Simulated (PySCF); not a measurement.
C2H10BrNSi2.
Geometry (GFN2-xTB, Å), atoms numbered from 1 in this order:
```xyz
16
C2H10BrNSi2 angstrom
C     -0.9230    1.2575    0.4857
N     -0.7159   -0.1555    0.2959
C     -1.9327   -0.9021    0.4823
Si     0.5078   -0.7930   -0.7278
Si     2.4127    0.4081   -0.2746
Br     4.1007   -0.7088   -1.2132
H     -1.6416    1.6637   -0.2374
H      0.0153    1.7985    0.3779
H     -1.3160    1.4406    1.4903
H     -2.6912   -0.6360   -0.2635
H     -1.7268   -1.9652    0.3984
H     -2.3441   -0.6993    1.4747
H      0.2093   -0.7816   -2.1776
H      0.6129   -2.2029   -0.3356
H      2.8713    0.5560    1.1061
H      2.5539    1.7292   -0.8929
```

The closed-shell SCF was solved with PySCF and density fitting under several settings on one GFN2-xTB geometry (grid level 2 and gas phase unless stated).

```json
{"settings": "PBE0/pcSseg-1", "basis functions": "190", "SCF cycles": "11", "E (Eh)": "-3289.1446", "HOMO (eV)": "-6.65", "LUMO (eV)": "-0.88", "dipole (D)": "3.33"}
{"settings": "PBE0/def2-SVPD", "basis functions": "229", "SCF cycles": "10", "E (Eh)": "-3288.8812", "HOMO (eV)": "-6.66", "LUMO (eV)": "-0.93", "dipole (D)": "3.16"}
{"settings": "HSE06/aug-cc-pVDZ, fitting basis def2-qzvpp-jkfit", "basis functions": "249", "SCF cycles": "10", "E (Eh)": "-3289.4632", "HOMO (eV)": "-6.21", "LUMO (eV)": "-1.33", "dipole (D)": "3.14"}
{"settings": "LC-wPBE/6-31G*, grid level 4, start guess sap", "basis functions": "130", "SCF cycles": "18", "E (Eh)": "-3289.1951", "HOMO (eV)": "-9.19", "LUMO (eV)": "1.38", "dipole (D)": "3.67"}
```

Question: Estimate the rows for these settings: (1) KT2/def2-SVPD, grid level 3, damping 0.3 at the start, DIIS from the seventh cycle; (2) PBE0/pcSseg-1, start guess vsap; (3) HCTH407/cc-pVDZ.

Answer: 
| settings | basis functions | SCF cycles | E (Eh) | HOMO (eV) | LUMO (eV) | dipole (D) |
| --- | --- | --- | --- | --- | --- | --- |
| KT2/def2-SVPD, grid level 3, damping 0.3 at the start, DIIS from the seventh cycle | 229 | 19 | -3306.6739 | -5.46 | -1.89 | 3.00 |
| PBE0/pcSseg-1, start guess vsap | 190 | 17 | -3289.1446 | -6.65 | -0.88 | 3.33 |
| HCTH407/cc-pVDZ | 155 | 12 | -3291.5836 | -5.32 | -1.51 | 2.93 |

Question: Over all rows, what range does the HOMO–LUMO gap span?

Answer: From 3.57 eV (KT2/def2-SVPD, grid level 3, damping 0.3 at the start, DIIS from the seventh cycle) to 10.57 eV (LC-wPBE/6-31G*, grid level 4, start guess sap). The functional of the narrowest has no exact exchange, that of the widest range-separated exact exchange.

Question: And the dipole moment?

Answer: From 2.93 D (HCTH407/cc-pVDZ) to 3.67 D (LC-wPBE/6-31G*, grid level 4, start guess sap); the largest is 1.25 times the smallest, and the median is 3.16 D.

Question: Compare two rows with the functional PBE0: PBE0/pcSseg-1, start guess vsap and PBE0/def2-SVPD. Which energy is lower, and by how much?

Answer: PBE0/pcSseg-1, start guess vsap (190 functions) lies 0.2634 Eh or 165 kcal/mol below PBE0/def2-SVPD (229 functions). The smaller set gives the lower energy; the two sets aren't nested, so the variational bound doesn't order them by size.

Cycle counts include a coarse-grid stage where the run had one. All basis functions are spherical, in the Pople sets too. KT2 was designed for NMR shieldings or shifts; total energies of different functionals aren't comparable.

One conformer stands for the species.

Timing: 7 timed runs behind this (inputs of 16 atoms) took 54 s to 3.2 min of wall time each (median 74 s), on one thread of Intel Xeon Platinum 8259CL. Of these: PBE0/pcSseg-1 NMR shielding (2 runs), 54 to 60 s each; TDDFT PBE0/def2-SVPD, 71 s; HCTH407/cc-pVDZ indirect spin-spin coupling, 74 s; TDDFT LC-wPBE/6-31G*, 2.3 min; HSE06/aug-cc-pVDZ NMR shielding, 3.2 min. The times give a sense of scale, and aren't a controlled comparison. The hosts were shared, so the times are rough.
